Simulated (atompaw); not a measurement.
## An all-electron radial function and its pseudo partner (Pa (Z = 91))

Columns: radius, all-electron u(r) and pseudo u(r) of the 6d shell (level -2.37 eV) of protactinium in the configuration [Xe] 4f14 5d10 5f2 6s2 6p6 6d1 7s2 7p0; PBE, scalar-relativistic, PAW (atompaw) scheme, atompaw 4.2.0.5.

```csv
r (bohr),all-electron,pseudo
0.115,-0.0924,0.0003
0.231,0.1426,0.0023
0.346,0.1152,0.0075
0.462,-0.0634,0.0174
0.577,-0.2073,0.0329
0.692,-0.2624,0.0546
0.808,-0.2379,0.0832
0.923,-0.1622,0.1179
1.038,-0.0608,0.1583
1.154,0.0490,0.2038
1.269,0.1540,0.2521
1.385,0.2501,0.3026
1.500,0.3327,0.3526
1.615,0.4019,0.4007
1.731,0.4584,0.4457
1.846,0.5023,0.4854
1.962,0.5358,0.5193
2.077,0.5596,0.5462
2.192,0.5756,0.5661
2.308,0.5851,0.5793
2.423,0.5891,0.5861
2.538,0.5887,0.5874
2.654,0.5847,0.5843
2.769,0.5779,0.5779
2.885,0.5689,0.5689
3.000,0.5583,0.5583
```

Problem. How many radial nodes do the two functions have?

Solution. The all-electron 6d function has n − l − 1 = 3; the pseudo-wave has 0, since the states of the same l below it are removed with the core.

Problem. Is the pseudo-wave norm-conserving?

Solution. No, it belongs to a PAW set: the norm inside the radius is not constrained, and the difference is carried by the augmentation charge.

The atompaw run behind this took 11 s on one thread (processor not recorded).
